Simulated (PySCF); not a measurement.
C₂H₂Cl₂, charge +1, doublet, geometry from GFN2-xTB (a state made from the parent by changing its charge; the spin is typed, not shown lowest). Base run: DF-PBE0/6-31G* in PySCF.

Here is a job for PySCF.
```python
from pyscf import gto, scf, dft

mol = gto.M(
    atom='''
Cl    2.075346    0.354900    0.018240
C     0.583097   -0.366983   -0.001026
C    -0.583097    0.366983    0.001026
Cl   -2.075346   -0.354900   -0.018240
H     0.558084   -1.455093   -0.015529
H    -0.558084    1.455093    0.015529
''',
    basis='6-31g*',
    charge=1,
    spin=1,
    verbose=4,
)

mf = dft.UKS(mol)
mf.xc = 'pbe0'
mf = mf.density_fit(auxbasis='def2-universal-jkfit')
mf.kernel()
mf.analyze()
```

Each row names what was changed in the base input (with any setting that the change needs).

```
change               basis functions      E (Eh)  HOMO (eV)  core-seconds (rough)
-------------------  ---------------  ----------  ---------  --------------------
base                              68  -997.00575     -14.21                     7
basis = 3-21G                     48  -992.15157     -14.44                     4
basis = 6-31G**                   74  -997.00865     -14.21                     5
basis = pc-1                      74  -997.02075     -14.34                     7
basis = cc-pVDZ                   74  -997.06116     -14.23                     6
basis = 6-31+G*                   84  -997.00787     -14.23                     7
basis = 6-311G**                 100  -997.07958     -14.26                     9
basis = def2-SVPD                110  -996.71335     -14.28                     9
basis = 6-311++G**               118  -997.08424     -14.23                    10
basis = def2-TZVP                148  -997.10566     -14.19                    10
basis = cc-pVTZ                  156  -997.11609     -14.19                    10
basis = def2-TZVPD               184  -997.10666     -14.18                    10
basis = aug-cc-pVTZ              238  -997.11730     -14.19                    20
```

Totals compare only among sets that treat the same electrons; sets with core potentials leave the core out.

Open shells are given as the SCF converged; they aren't shown to be the lowest states, and a large step between rows can be another state.
